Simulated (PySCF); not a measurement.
Job file and geometry (Å, from GFN2-xTB) of an NMR shielding run on `InChI=1S/C6H10PSi2/c1-2-4-3-5(8)6(9)7-4/h2-3H,1H2,8-9H3/q-1`, PySCF, GIAO PBE0/pcSseg-1 NMR shielding, non-relativistic, gas phase; density fitting, a coarse starting grid and PySCF grid level 2 are the driver's defaults:

```
$ OMP_NUM_THREADS=1 python probes_run.py task.json out

{"job": {"kind": "nmr", "xc": "PBE0", "basis": "pcSseg-1"}, "charge": -1, "multiplicity": 1}
C      3.809616    -0.011113    -0.431626
C      2.810838     0.843551    -0.672161
C      1.414376     0.631814    -0.423306
C      0.819451    -0.513964     0.100757
C     -0.566587    -0.433201     0.236719
Si    -1.589480    -1.817038     0.917545
C     -1.071393     0.815978    -0.192705
Si    -2.852965     1.319286    -0.198359
P      0.202552     1.873906    -0.767198
H      3.641130    -0.986683    -0.005838
H      4.837005     0.235728    -0.655274
H      3.053012     1.812439    -1.101967
H      1.381577    -1.395712     0.377024
H     -0.748924    -2.996021     1.206428
H     -2.274186    -1.506505     2.190682
H     -2.649053    -2.294841     0.005607
H     -3.656467     0.684116    -1.268773
H     -3.552797     0.977615     1.057835
H     -3.017510     2.769896    -0.382851
```

Q: What does the program print?

A: 
```
coarse grid: 17592 points
cycle   1  E = -1154.1336390311  dE =  1.094e+00  |g| = 5.727e-01  |ddm| = 4.463e+00
cycle   2  E = -1154.0041503233  dE =  1.295e-01  |g| = 8.876e-01  |ddm| = 2.220e+00
cycle   3  E = -1154.2293450021  dE = -2.252e-01  |g| = 1.474e-01  |ddm| = 1.498e+00
cycle   4  E = -1154.2349433877  dE = -5.598e-03  |g| = 5.408e-02  |ddm| = 2.642e-01
cycle   5  E = -1154.2356704536  dE = -7.271e-04  |g| = 2.457e-02  |ddm| = 9.637e-02
cycle   6  E = -1154.2358299659  dE = -1.595e-04  |g| = 7.364e-03  |ddm| = 3.603e-02
cycle   7  E = -1154.2358426496  dE = -1.268e-05  |g| = 2.593e-03  |ddm| = 9.820e-03
cycle   8  E = -1154.2358442739  dE = -1.624e-06  |g| = 4.528e-04  |ddm| = 2.847e-03
final grid: 156752 points
cycle   9  E = -1154.2892155349  dE = -2.255e-05  |g| = 8.614e-03  |ddm| = 3.959e-02
cycle  10  E = -1154.2891765028  dE =  3.903e-05  |g| = 1.423e-02  |ddm| = 2.846e-02
cycle  11  E = -1154.2892360404  dE = -5.954e-05  |g| = 1.688e-03  |ddm| = 2.098e-02
cycle  12  E = -1154.2892368977  dE = -8.573e-07  |g| = 3.609e-04  |ddm| = 2.864e-03
cycle  13  E = -1154.2892369275  dE = -2.989e-08  |g| = 1.598e-04  |ddm| = 5.677e-04
cycle  14  E = -1154.2892369337  dE = -6.175e-09  |g| = 5.636e-05  |ddm| = 2.261e-04
cycle  15  E = -1154.2892369345  dE = -7.467e-10  |g| = 2.145e-05  |ddm| = 8.536e-05
converged SCF energy = -1154.2892369345

GIAO shielding tensors (ppm)
atom      isotropic    diamagn.    paramagn.     s11        s22        s33       span
  0 C       93.794     254.826    -161.032      0.817    116.899    163.666    162.849
  1 C       40.999     247.575    -206.576    -79.455     48.471    153.981    233.436
  2 C       28.629     265.603    -236.974    -67.037     11.380    141.545    208.582
  3 C       54.873     253.695    -198.822    -33.486     55.831    142.275    175.761
  4 C       64.892     255.535    -190.643    -11.613     49.449    156.839    168.452
  5 Si     443.830     882.165    -438.335    400.141    440.521    490.829     90.688
  6 C       48.852     263.125    -214.273    -79.818     58.469    167.905    247.723
  7 Si     438.922     880.740    -441.818    397.060    429.725    489.980     92.920
  8 P      107.381     971.066    -863.685    -45.829     43.193    324.780    370.609
  9 H       26.571      34.369      -7.798     23.101     25.841     30.771      7.670
 10 H       27.656      27.508       0.148     25.649     25.911     31.408      5.759
 11 H       24.773      30.121      -5.348     21.560     22.970     29.789      8.228
 12 H       23.809      36.685     -12.877     19.963     23.575     27.889      7.926
 13 H       27.292      30.620      -3.327     22.980     26.679     32.219      9.239
 14 H       27.047      30.426      -3.379     23.472     25.510     32.160      8.689
 15 H       27.113      30.307      -3.194     23.415     25.748     32.175      8.759
 16 H       26.979      29.331      -2.351     23.721     24.646     32.571      8.850
 17 H       26.935      29.581      -2.645     23.071     25.991     31.743      8.672
 18 H       27.290      29.152      -1.862     23.215     26.613     32.042      8.827
```

Q: Turn these shieldings into chemical shifts. Scale: ¹³C (σ = 186.93 ppm), ²⁹Si (σ = 349.16 ppm), ¹H (σ = 31.72 ppm) against TMS; ³¹P (σ = 318.38 ppm) against H3PO4 (reference shieldings calculated alike).

A: Averaging equivalent atoms: C 2: 158.3; C 1: 145.9; C 6: 138.1; C 3: 132.1; C 4: 122.0; C 0: 93.1; Si 7: -89.8; Si 5: -94.7; P 8: 211.0; H 12: 7.91; H 11: 6.94; H 9: 5.15; H 16/17/18: 4.65; H 13/14/15: 4.57; H 10: 4.06 ppm. Experimental scales use liquid or dissolved standards, which lie at an offset from isolated H3PO4.

Size and cost of the density-fitted run: 224 basis functions, 49 s wall time on 1 thread of an Arm Neoverse V2, shared host; peak memory 1.1 GiB.
